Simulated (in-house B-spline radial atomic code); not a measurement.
Configurations of Th4+, with energies counted from [Xe] 4f14 5d10 6s2 6p6. Method: Dirac-Hartree-Fock, average of configuration, Fermi nucleus of rms radius 5.7848 fm. Calculated with a B-spline radial code for spherical atoms. Energies include first-order Breit, QED and recoil terms.

Occupations are held fixed; configurations that lie above the ionisation limit could autoionise.

```tsv
configuration	E - E(ref) (eV)	highest orbital	its <r> (bohr)
[Xe] 4f14 5d10 (5f5/2)1 6s2 (6p1/2)1 (6p3/2)4	26.786	5f5/2	1.45
[Xe] 4f14 5d10 6s2 (6p1/2)1 (6p3/2)4 (6d3/2)1	30.258	6d3/2	2.422
[Xe] (4f5/2)6 (4f7/2)7 5d10 6s2 6p6 (10f5/2)1	374.57	10f5/2	19.23
[Kr] (4d3/2)4 (4d5/2)5 4f14 5s2 5p6 5d10 6s2 6p6 (6d3/2)1	687.4	6d3/2	2.325
[Kr] (4d3/2)4 (4d5/2)5 4f14 5s2 5p6 5d10 6s2 6p6 (6f7/2)1	706.04	6f7/2	4.183
[Kr] (4d3/2)4 (4d5/2)5 4f14 5s2 5p6 5d10 6s2 6p6 (9g7/2)1	720.99	9g7/2	21.77
```

(1) Order these further configurations by energy, lowest first.
A. [Kr] (4d3/2)4 (4d5/2)5 4f14 5s2 5p6 5d10 6s2 6p6 (7f7/2)1
B. [Xe] 4f14 5d10 6s1 6p6 (9d5/2)1
C. [Xe] 4f14 5d10 6s1 6p6 (8f5/2)1
D. [Xe] 4f14 5d10 (5g7/2)1 6s1 6p6
E. [Kr] (4d3/2)3 (4d5/2)6 4f14 5s2 5p6 5d10 6s2 6p6 (7p1/2)1

(2) How far above the reference does [Xe] 4f14 5d10 6s1 6p6 (7p1/2)1 lie?

## Answers

(1) D (73.445 eV), B (78.563 eV), C (78.574 eV), A (712.83 eV), E (734.35 eV).

(2) 59.031 eV; its least bound orbital is 7p1/2 with <r> = 3.587 bohr.

Cost: 13 timed runs behind this took 1.5 to 3.5 s of wall time each (median 1.6 s), on one thread (processor not recorded).
